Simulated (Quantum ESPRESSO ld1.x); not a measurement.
Values are calculated unless marked as measured or tabulated.
Q: All-electron atom: Rn3+ in [Hg] 6p2.5 5f0.5 (fractional occupations, a model configuration). Code: ld1.x of Quantum ESPRESSO 7.5. Model: Dirac Kohn-Sham, revPBE, spin-unpolarised, spherical densities, point nucleus; open shells are shared between the two j in proportion to 2j + 1. Some entries of the table are withheld. Estimate them.

orbital      occ.  eigenvalue (eV)  r(max) (bohr)
1s1/2           2         -98490.2       0.009112
2s1/2           2         -17942.7        0.05362
2p1/2           2         -17258.6        0.03889
2p3/2           4         -14507.0        0.04708
3s1/2           2         -4423.62         0.1510
3p1/2           2              (1)         0.1403
3p3/2           4              (2)         0.1568
3d3/2           4              (3)         0.1213
3d5/2           6              (4)         0.1257
4s1/2           2         -1078.74         0.3379
4p1/2           2         -942.735         0.3347
4p3/2           4         -786.298         0.3674
4d3/2           4         -566.944         0.3569
4d5/2           6         -537.809         0.3666
4f5/2           6         -251.510         0.3187
4f7/2           8         -244.468         0.3231
5s1/2           2         -232.434         0.7207
5p1/2           2         -183.230         0.7491
5p3/2           4         -150.526         0.8227
5d3/2           4         -80.0592         0.9198
5d5/2           6         -75.5978         0.9464
6s1/2           2         -51.0223          1.618
6p1/2    0.833333         -38.3008          1.803
6p3/2     1.66667         -33.4466          1.997
6d3/2           0         -18.7841          2.682
7s1/2           0         -18.5372            (5)
6d5/2           0         -18.3191          2.759
7p1/2           0         -15.0231          4.200
5f5/2    0.214286         -14.9766          1.770
5f7/2    0.285714         -14.7934          1.817
7p3/2           0         -13.8898          4.541
6f5/2           0          -8.0237            (6)
6f7/2           0          -7.9660            (7)

A: 
(1) 3p1/2 eigenvalue (eV): -4114.59
(2) 3p3/2 eigenvalue (eV): -3492.19
(3) 3d3/2 eigenvalue (eV): -2993.07
(4) 3d5/2 eigenvalue (eV): -2862.82
(5) 7s1/2 r(max) (bohr): 3.654
(6) 6f5/2 r(max) (bohr): 5.846
(7) 6f7/2 r(max) (bohr): 5.902

The calculation behind this took 1.2 s on one thread of Intel Xeon at 2.6 GHz. The host was shared, so the time is rough.
